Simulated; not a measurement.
Consider the ligand exchange at a B–Cl bond: `CB(Cl)Br` + H₂S → `CB(S)Br` + HCl.

Isolated molecules relaxed with PBE0-D4/def2-TZVP; ΔE leaves out vibrations. CCSD(T)/CBS adds triple-zeta CCSD(T) − MP2 to the extrapolated MP2 energy (def2 sets, frozen cores). This one scheme is used for every species. Functionals use def2-TZVPP. For Br outer-core shells are correlated without core-valence functions, which leaves a few kJ/mol of doubt a bond. Scalar relativity is left out up to krypton. Each species was taken in one conformer, which may not be the lowest.

```csv
level,ΔE (kJ/mol)
B97M-V,8.3
r2SCAN0-D4,7.1
RPA@PBE/def2-TZVPP,6.6
CCSD/def2-SVP,12.4
```

(1) What does CCSD(T)/CBS give? (Best estimate.)

Largest T1 diagnostic among the species: 0.011.

## Answers

(1) Computed: +6.0 kJ/mol. The listed levels differ from it by 2.3, 1.1, 0.6, 6.4 kJ/mol.

At CCSD(T), def2-SVP lies +5.1 kJ/mol from the extrapolated value and def2-TZVPP +0.3 kJ/mol. Leaving LDA and LC-ωPBE aside and taking each functional with its dispersion term where it has one, the values, not all of them listed here, spread over 5.9 kJ/mol, from revPBE-D4 to ωB97M-V.

CCSD(T)/CBS has its own doubt, a few kJ/mol and more with outer-core shells, so smaller differences from it don't rank the levels.

Wall times of runs on species here (2 to 8 atoms): revPBE-D4/def2-TZVPP single point (4 runs), 0.15 to 3.1 s each on 2 threads; PBE0-D4/def2-TZVP vibrational analysis (4 runs), 1.5 s to 3.1 min each on 2 threads, plus one NVIDIA H100 GPU for one of the runs. The processor was AMD EPYC 7R13 (where recorded). Some hosts and some GPUs were shared with other jobs. The program was a development build.
